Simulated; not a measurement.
The numbers below are computed, except where a source is named.
Ionisation ladder of cerium, from Ce XLV to Ce LVIII. Each ion is in the ground configuration listed by NIST, and IE = E(next ion) - E(this ion), with E = 0 for the bare nucleus. Code: a radial shooting solver on a logarithmic mesh with Libxc functionals. Model: scalar-relativistic Kohn-Sham, PBE, spin-polarised, spherical densities, finite nucleus; open shells are filled with parallel spins first (spin-orbit coupling, left out, can overturn this in heavy ions); Fermi nuclear charge, rms radius 4.8771 fm.

species	configuration	E (hartree)	IE, Delta-SCF (eV)	-e(HOMO) (eV)	HOMO	<r> HOMO (bohr)	IE, NIST (eV)	kind	error (eV)
Ce XLV	[Ne] 3s2 3p2	-7042.6010	3507.1	3462.8	3p up	0.243	3570	theory	-62.9
Ce XLVI	[Ne] 3s2 3p1	-6913.7173	3596.8	3553.3	3p up	0.242	3672	theory	-75.2
Ce XLVII	[Ne] 3s2	-6781.5362	3877.0	3836.8	3s	0.248	3865	theory	+12.0
Ce XLVIII	[Ne] 3s1	-6639.0593	3974.8	3934.1	3s up	0.247	3963	theory	+11.8
Ce XLIX	[Ne]	-6492.9891	9172.6	9052.0	2p	0.0903	9020	theory	+152.6
Ce L	[He] 2s2 2p5	-6155.9011	9419.3	9299.3	2p down	0.0896	9269	theory	+150.3
Ce LI	[He] 2s2 2p4	-5809.7491	9662.2	9544.6	2p down	0.0890	9545	theory	+117.2
Ce LII	[He] 2s2 2p3	-5454.6704	9992.3	9866.5	2p up	0.0881	9803	theory	+189.3
Ce LIII	[He] 2s2 2p2	-5087.4600	10248.2	10123.1	2p up	0.0875	10542	theory	-293.8
Ce LIV	[He] 2s2 2p1	-4710.8458	10500.0	10377.4	2p up	0.0869	10840	theory	-340.0
Ce LV	[He] 2s2	-4324.9765	11233.8	11138.9	2s	0.0998	11210	theory	+23.8
Ce LVI	[He] 2s1	-3912.1424	11481.2	11384.9	2s up	0.0993	11459.9	theory	+21.3
Ce LVII	[He]	-3490.2170	46959	46576	1s	0.0244	46840.3	theory	+119.0
Ce LVIII	1s1	-1764.4940	48014	47627	1s up	0.0243	47965.9	theory	+48.4

Reference values: NIST Atomic Spectra Database (exp. = measured, semi-emp. = semi-empirical, theory = theoretical value adopted there). The ionisation energy per charge of the ion left behind rises most, in proportion, at Ce LVII ([He]), from 205.02 to 823.85 eV. Open shells are spherical and high-spin; term and fine-structure splittings are not resolved. Spin-orbit splitting is averaged out at the scalar-relativistic level.

Cost: 14 timed runs behind this needed 0.03 to 0.09 s of wall time each (median 0.07 s), on one thread (processor not recorded).
